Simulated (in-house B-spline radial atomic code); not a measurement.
Inner levels of francium as electrons are removed. A shift is the extra binding of the orbital against the neutral atom ([Rn] 7s1). The density at the nucleus is averaged over the nuclear charge. Computed with an all-electron radial atomic-structure program (B-spline basis): Dirac-Hartree-Fock, average of the configuration, finite nuclei.

```json
{"ion": "Fr20+", "configuration": "[Kr] 4d10 4f14 5s2 5p5", "shift of 4p1/2 (eV)": "436.43", "shift of 4s1/2 (eV)": "436.76", "shift of 3d3/2 (eV)": "448.84", "radius of 4p1/2 (bohr)": "0.34866", "radius of 4s1/2 (bohr)": "0.34864", "radius of 3d3/2 (bohr)": "0.14529", "Σ<r²> (bohr²)": "10.382", "change of density at nucleus (bohr⁻³)": "520.9"}
{"ion": "Fr21+", "configuration": "[Kr] 4d10 4f14 5s2 5p4", "shift of 4p1/2 (eV)": "471.34", "shift of 4s1/2 (eV)": "471.77", "shift of 3d3/2 (eV)": "485.71", "radius of 4p1/2 (bohr)": "0.34849", "radius of 4s1/2 (bohr)": "0.34849", "radius of 3d3/2 (bohr)": "0.14526", "Σ<r²> (bohr²)": "9.6308", "change of density at nucleus (bohr⁻³)": "658.81"}
{"ion": "Fr22+", "configuration": "[Kr] 4d10 4f14 5s2 5p3", "shift of 4p1/2 (eV)": "506.74", "shift of 4s1/2 (eV)": "507.29", "shift of 3d3/2 (eV)": "523.19", "radius of 4p1/2 (bohr)": "0.34831", "radius of 4s1/2 (bohr)": "0.34832", "radius of 3d3/2 (bohr)": "0.14524", "Σ<r²> (bohr²)": "8.9027", "change of density at nucleus (bohr⁻³)": "798.86"}
{"ion": "Fr23+", "configuration": "[Kr] 4d10 4f14 5s2 5p2", "shift of 4p1/2 (eV)": "542.63", "shift of 4s1/2 (eV)": "543.29", "shift of 3d3/2 (eV)": "561.26", "radius of 4p1/2 (bohr)": "0.34812", "radius of 4s1/2 (bohr)": "0.34815", "radius of 3d3/2 (bohr)": "0.14522", "Σ<r²> (bohr²)": "8.1967", "change of density at nucleus (bohr⁻³)": "941.19"}
{"ion": "Fr24+", "configuration": "[Kr] 4d10 4f14 5s2 5p1", "shift of 4p1/2 (eV)": "579", "shift of 4s1/2 (eV)": "579.78", "shift of 3d3/2 (eV)": "599.93", "radius of 4p1/2 (bohr)": "0.34791", "radius of 4s1/2 (bohr)": "0.34797", "radius of 3d3/2 (bohr)": "0.14519", "Σ<r²> (bohr²)": "7.5116", "change of density at nucleus (bohr⁻³)": "1085.31"}
{"ion": "Fr25+", "configuration": "[Kr] 4d10 4f14 5s2", "shift of 4p1/2 (eV)": "615.85", "shift of 4s1/2 (eV)": "616.75", "shift of 3d3/2 (eV)": "639.18", "radius of 4p1/2 (bohr)": "0.34769", "radius of 4s1/2 (bohr)": "0.34778", "radius of 3d3/2 (bohr)": "0.14516", "Σ<r²> (bohr²)": "6.8465", "change of density at nucleus (bohr⁻³)": "1231.56"}
{"ion": "Fr26+", "configuration": "[Kr] 4d10 4f14 5s1", "shift of 4p1/2 (eV)": "655.27", "shift of 4s1/2 (eV)": "655.36", "shift of 3d3/2 (eV)": "681.03", "radius of 4p1/2 (bohr)": "0.34735", "radius of 4s1/2 (bohr)": "0.34797", "radius of 3d3/2 (bohr)": "0.14513", "Σ<r²> (bohr²)": "6.2776", "change of density at nucleus (bohr⁻³)": "-2938.18"}
{"ion": "Fr27+", "configuration": "[Kr] 4d10 4f14", "shift of 4p1/2 (eV)": "695.15", "shift of 4s1/2 (eV)": "694.41", "shift of 3d3/2 (eV)": "723.46", "radius of 4p1/2 (bohr)": "0.347", "radius of 4s1/2 (bohr)": "0.34782", "radius of 3d3/2 (bohr)": "0.1451", "Σ<r²> (bohr²)": "5.7234", "change of density at nucleus (bohr⁻³)": "-7268.3"}
{"ion": "Fr28+", "configuration": "[Kr] 4d10 4f13", "shift of 4p1/2 (eV)": "751.84", "shift of 4s1/2 (eV)": "751.32", "shift of 3d3/2 (eV)": "787.62", "radius of 4p1/2 (bohr)": "0.34564", "radius of 4s1/2 (bohr)": "0.34664", "radius of 3d3/2 (bohr)": "0.14505", "Σ<r²> (bohr²)": "5.4654", "change of density at nucleus (bohr⁻³)": "-6993.64"}
{"ion": "Fr29+", "configuration": "[Kr] 4d10 4f12", "shift of 4p1/2 (eV)": "809.51", "shift of 4s1/2 (eV)": "809.21", "shift of 3d3/2 (eV)": "853.27", "radius of 4p1/2 (bohr)": "0.34425", "radius of 4s1/2 (bohr)": "0.34543", "radius of 3d3/2 (bohr)": "0.14499", "Σ<r²> (bohr²)": "5.2192", "change of density at nucleus (bohr⁻³)": "-6703.44"}
{"ion": "Fr30+", "configuration": "[Kr] 4d10 4f11", "shift of 4p1/2 (eV)": "868.14", "shift of 4s1/2 (eV)": "868.04", "shift of 3d3/2 (eV)": "920.4", "radius of 4p1/2 (bohr)": "0.34284", "radius of 4s1/2 (bohr)": "0.3442", "radius of 3d3/2 (bohr)": "0.14492", "Σ<r²> (bohr²)": "4.984", "change of density at nucleus (bohr⁻³)": "-6397.72"}
{"ion": "Fr31+", "configuration": "[Kr] 4d10 4f10", "shift of 4p1/2 (eV)": "927.72", "shift of 4s1/2 (eV)": "927.82", "shift of 3d3/2 (eV)": "988.99", "radius of 4p1/2 (bohr)": "0.3414", "radius of 4s1/2 (bohr)": "0.34294", "radius of 3d3/2 (bohr)": "0.14485", "Σ<r²> (bohr²)": "4.759", "change of density at nucleus (bohr⁻³)": "-6076.3"}
{"ion": "Fr32+", "configuration": "[Kr] 4d10 4f9", "shift of 4p1/2 (eV)": "988.24", "shift of 4s1/2 (eV)": "988.51", "shift of 3d3/2 (eV)": "1059.03", "radius of 4p1/2 (bohr)": "0.33994", "radius of 4s1/2 (bohr)": "0.34165", "radius of 3d3/2 (bohr)": "0.14477", "Σ<r²> (bohr²)": "4.5435", "change of density at nucleus (bohr⁻³)": "-5739.38"}
{"ion": "Fr33+", "configuration": "[Kr] 4d10 4f8", "shift of 4p1/2 (eV)": "1049.67", "shift of 4s1/2 (eV)": "1050.1", "shift of 3d3/2 (eV)": "1130.52", "radius of 4p1/2 (bohr)": "0.33846", "radius of 4s1/2 (bohr)": "0.34035", "radius of 3d3/2 (bohr)": "0.14469", "Σ<r²> (bohr²)": "4.337", "change of density at nucleus (bohr⁻³)": "-5386.96"}
{"ion": "Fr34+", "configuration": "[Kr] 4d10 4f7", "shift of 4p1/2 (eV)": "1112", "shift of 4s1/2 (eV)": "1112.58", "shift of 3d3/2 (eV)": "1203.43", "radius of 4p1/2 (bohr)": "0.33697", "radius of 4s1/2 (bohr)": "0.33903", "radius of 3d3/2 (bohr)": "0.1446", "Σ<r²> (bohr²)": "4.1389", "change of density at nucleus (bohr⁻³)": "-5018.87"}
{"ion": "Fr35+", "configuration": "[Kr] 4d10 4f6", "shift of 4p1/2 (eV)": "1175.23", "shift of 4s1/2 (eV)": "1175.93", "shift of 3d3/2 (eV)": "1277.75", "radius of 4p1/2 (bohr)": "0.33546", "radius of 4s1/2 (bohr)": "0.33769", "radius of 3d3/2 (bohr)": "0.1445", "Σ<r²> (bohr²)": "3.9486", "change of density at nucleus (bohr⁻³)": "-4635.08"}
{"ion": "Fr36+", "configuration": "[Kr] 4d10 4f5", "shift of 4p1/2 (eV)": "1239.33", "shift of 4s1/2 (eV)": "1240.14", "shift of 3d3/2 (eV)": "1353.48", "radius of 4p1/2 (bohr)": "0.33394", "radius of 4s1/2 (bohr)": "0.33634", "radius of 3d3/2 (bohr)": "0.1444", "Σ<r²> (bohr²)": "3.7657", "change of density at nucleus (bohr⁻³)": "-4236.02"}
{"ion": "Fr37+", "configuration": "[Kr] 4d10 4f4", "shift of 4p1/2 (eV)": "1304.3", "shift of 4s1/2 (eV)": "1305.2", "shift of 3d3/2 (eV)": "1430.6", "radius of 4p1/2 (bohr)": "0.33241", "radius of 4s1/2 (bohr)": "0.33497", "radius of 3d3/2 (bohr)": "0.14429", "Σ<r²> (bohr²)": "3.5897", "change of density at nucleus (bohr⁻³)": "-3821.29"}
{"ion": "Fr38+", "configuration": "[Kr] 4d10 4f3", "shift of 4p1/2 (eV)": "1370.14", "shift of 4s1/2 (eV)": "1371.1", "shift of 3d3/2 (eV)": "1509.1", "radius of 4p1/2 (bohr)": "0.33087", "radius of 4s1/2 (bohr)": "0.33359", "radius of 3d3/2 (bohr)": "0.14417", "Σ<r²> (bohr²)": "3.4204", "change of density at nucleus (bohr⁻³)": "-3390.89"}
{"ion": "Fr39+", "configuration": "[Kr] 4d10 4f2", "shift of 4p1/2 (eV)": "1436.82", "shift of 4s1/2 (eV)": "1437.83", "shift of 3d3/2 (eV)": "1588.97", "radius of 4p1/2 (bohr)": "0.32932", "radius of 4s1/2 (bohr)": "0.3322", "radius of 3d3/2 (bohr)": "0.14405", "Σ<r²> (bohr²)": "3.2572", "change of density at nucleus (bohr⁻³)": "-2945.24"}
{"ion": "Fr40+", "configuration": "[Kr] 4d10 4f1", "shift of 4p1/2 (eV)": "1504.34", "shift of 4s1/2 (eV)": "1505.37", "shift of 3d3/2 (eV)": "1670.2", "radius of 4p1/2 (bohr)": "0.32777", "radius of 4s1/2 (bohr)": "0.3308", "radius of 3d3/2 (bohr)": "0.14393", "Σ<r²> (bohr²)": "3.1", "change of density at nucleus (bohr⁻³)": "-2483.92"}
{"ion": "Fr41+", "configuration": "[Kr] 4d10", "shift of 4p1/2 (eV)": "1572.69", "shift of 4s1/2 (eV)": "1573.73", "shift of 3d3/2 (eV)": "1752.78", "radius of 4p1/2 (bohr)": "0.32621", "radius of 4s1/2 (bohr)": "0.3294", "radius of 3d3/2 (bohr)": "0.1438", "Σ<r²> (bohr²)": "2.9483", "change of density at nucleus (bohr⁻³)": "-2006.94"}
{"ion": "Fr42+", "configuration": "[Kr] 4d9", "shift of 4p1/2 (eV)": "1637.29", "shift of 4s1/2 (eV)": "1638.88", "shift of 3d3/2 (eV)": "1833.78", "radius of 4p1/2 (bohr)": "0.32484", "radius of 4s1/2 (bohr)": "0.32816", "radius of 3d3/2 (bohr)": "0.14381", "Σ<r²> (bohr²)": "2.7847", "change of density at nucleus (bohr⁻³)": "-1356.72"}
```

Timing: 24 timed runs behind this took 0.57 to 1.9 s of wall time each (median 1 s), on one thread (processor not recorded).
